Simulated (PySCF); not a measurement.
C3H10NSi, doublet, at a GFN2-xTB geometry; CAMB3LYP/6-31G in PySCF.

Starting point, a job that works:

Here is a job for PySCF.
```python
from pyscf import gto, scf, dft

mol = gto.M(
    atom='''
C    -1.03168335    1.41627940    0.43262065
C    -0.75485625   -0.06269579    0.71937059
C    -1.95336901   -0.93936973    0.29918919
N     0.41021763   -0.57982438    0.17119726
Si    1.70678196   -0.02210641   -0.73786580
H    -1.94308009    1.73650666    0.93181017
H    -1.14200511    1.56630404   -0.63869271
H    -0.20281708    2.02598764    0.78282218
H    -0.65548525   -0.18740293    1.81515368
H    -1.73618709   -1.98371832    0.50302542
H    -2.84593958   -0.64273490    0.84343636
H    -2.12675227   -0.82150066   -0.76729518
H     2.89010618   -0.51365032   -0.02257233
H     1.57908167   -0.71597774   -2.02978355
H     1.85605960    1.41916374   -0.99324642
''',
    basis='6-31g',
    spin=1,
    verbose=4,
)

mf = dft.UKS(mol)
mf.xc = 'camb3lyp'
mf.kernel()
```

It converges to -464.30372 Eh.

Edit:
```diff
     basis='6-31g',
-    spin=1,
+    spin=3,
 )
```

Question: What does the program do after this edit?

Answer: The spin was typed as 3, another state of the same parity. The run ends without an error, but with the wrong result: -464.08170 Eh against -464.30372 Eh for the correct input (139.3 kcal/mol). Signs: electrons (alpha, beta) 26, 23 in place of 25, 24; <S^2> 3.76 in place of 0.75.

Edit:
```diff
-mf = dft.UKS(mol)
+mf = dft.RKS(mol)
 mf.xc = 'camb3lyp'
```

Question: What happens when this is run?

Answer: A restricted method was typed for an open shell. The run ends without an error, but with the result of another method (restricted open-shell): -464.30248 Eh against -464.30372 Eh for the correct input (0.78 kcal/mol).

Edit:
```diff
-H    -0.20281708    2.02598764    0.78282218
+Hh    -0.20281708    2.02598764    0.78282218
```

Question: What does the program do after this edit?

Answer: The element symbol of atom 8 was typed as Hh. The program stops before any SCF cycle: `RuntimeError: Unsupported atom symbol HH`.
